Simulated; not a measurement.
`CC[SiH2]P` + `CCO` → `CCO[SiH2]P` + `CC`  (ligand exchange at the Si–C bond)

Calculated with an electronic-structure code (gas phase, PBE0-D4/def2-TZVP geometries, no zero-point term in ΔE). CCSD(T)/CBS adds triple-zeta CCSD(T) − MP2 to the extrapolated MP2 energy (def2 sets, frozen cores). This one scheme is used for every species. Functionals use def2-TZVPP. Each species was taken in one conformer, which may not be the lowest.

(1) Is it downhill or uphill in electronic energy at CCSD(T)/CBS, and by how much? (Estimate.)

(2) What do these levels give: PBE-D4, PBE0-D4, B2PLYP, r2SCAN, PBE0, SCS-MP2/def2-TZVPP, CCSD/def2-TZVPP, MP2/def2-QZVPP, SCS-MP2/def2-QZVPP, HF/CBS(def2), MP2/CBS(def2), CCSD/CBS(def2)? (Estimate.)

Largest T1 diagnostic among the species: 0.012.

Answers

(1) The program gave: Downhill: ΔE = -98.2 kJ/mol.

(2) The calculation gave: PBE-D4 -88.0, PBE0-D4 -90.7, B2PLYP -105.2, r2SCAN -99.5, PBE0 -92.5, SCS-MP2/def2-TZVPP -103.7, CCSD/def2-TZVPP -100.9, MP2/def2-QZVPP -100.1, SCS-MP2/def2-QZVPP -103.8, HF/CBS(def2) -118.9, MP2/CBS(def2) -99.5, CCSD/CBS(def2) -100.4 kJ/mol.

The D4 term adds +3.4 kJ/mol with B3LYP and +1.8 kJ/mol with PBE0; it sums over pairs of atoms, weighted by their polarisabilities, and B3LYP, whose exchange is more repulsive, gets the larger term. In def2-TZVPP, CCSD(T) changes the Hartree–Fock value by +18.9 kJ/mol (the triples alone add +2.2 kJ/mol) and MP2 changes it by +17.6 kJ/mol.

B3LYP here is the variant with VWN-RPA as its local correlation; programs differ in this.

Wall times of runs on species here (8 to 14 atoms): PBE-D4/def2-TZVPP single point (4 runs), 0.75 to 2.8 s each on 2 to 4 threads; PBE0-D4/def2-TZVP relaxation (4 runs), 2.7 to 23 s each on 2 to 4 threads; PBE0-D4/def2-TZVP vibrational analysis (3 runs), 20 s to 2.8 min each on 2 to 4 threads; CCSD(T)/def2-QZVPP single point, 4.8 min on 2 threads. The processor was Intel Xeon Platinum 8488C (where recorded). Some hosts were shared with other jobs. The program was a development build.
